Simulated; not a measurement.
Species: Ba. Configuration: [Kr] 4d10 5s2 5p5 6s2 6p1 (not the ground configuration). Method: scalar-relativistic Kohn-Sham, AM05, spin-polarised, spherical densities, finite nucleus; open shells are filled with parallel spins first (spin-orbit coupling, left out, can overturn this in heavy ions); Fermi nuclear charge, rms radius 4.8378 fm; computed with a radial shooting solver on a logarithmic mesh with Libxc functionals.

Normalised radial functions P(r) = r R(r), r in bohr:

r	5s up	5s down	6s down
0.001053	0.0328	0.0329	0.0117
0.001438	0.0426	0.0427	0.0151
0.001965	0.0549	0.0550	0.0195
0.002706	0.0702	0.0703	0.0249
0.003697	0.0876	0.0878	0.0311
0.005091	0.1072	0.1075	0.0381
0.006956	0.1258	0.1261	0.0447
0.009502	0.1395	0.1399	0.0496
0.01309	0.1415	0.1418	0.0503
0.01788	0.1217	0.1220	0.0432
0.02462	0.0683	0.0685	0.0243
0.03363	-0.0201	-0.0201	-0.0072
0.04595	-0.1305	-0.1309	-0.0464
0.06328	-0.2193	-0.2199	-0.0779
0.08645	-0.2075	-0.2080	-0.0736
0.119	-0.0390	-0.0391	-0.0135
0.1626	0.2150	0.2156	0.0768
0.2222	0.3380	0.3388	0.1195
0.306	0.1088	0.1089	0.0360
0.418	-0.3334	-0.3344	-0.1210
0.5757	-0.4861	-0.4870	-0.1657
0.7865	-0.0304	-0.0292	0.0120
1.074	0.6487	0.6510	0.2408
1.48	0.9372	0.9360	0.2371
2.021	0.6856	0.6840	-0.0627
2.784	0.2791	0.2808	-0.4246
3.803	0.0647	0.0659	-0.5639
5.195	0.0075	0.0077	-0.4335
7.155	0.0003	0.0003	-0.1993
9.775	0.0000	0.0000	-0.0558
13.46	0.0000	0.0000	-0.0079
18.39	0.0000	0.0000	-0.0005

5s up: eigenvalue -38.996 eV, 4 radial nodes at r = 0.0316, 0.125, 0.331, 0.797 bohr, <r> = 1.61 bohr, 90 % of the charge inside 2.31 bohr. 5s down: eigenvalue -38.157 eV, 4 radial nodes at r = 0.0316, 0.125, 0.331, 0.797 bohr, <r> = 1.61 bohr, 90 % of the charge inside 2.31 bohr. 6s down: eigenvalue -4.390 eV, 5 radial nodes at r = 0.0316, 0.125, 0.329, 0.775, 1.92 bohr, <r> = 4.28 bohr, 90 % of the charge inside 6.21 bohr.

The run behind this took 0.23 s of wall time on one thread (processor not recorded).
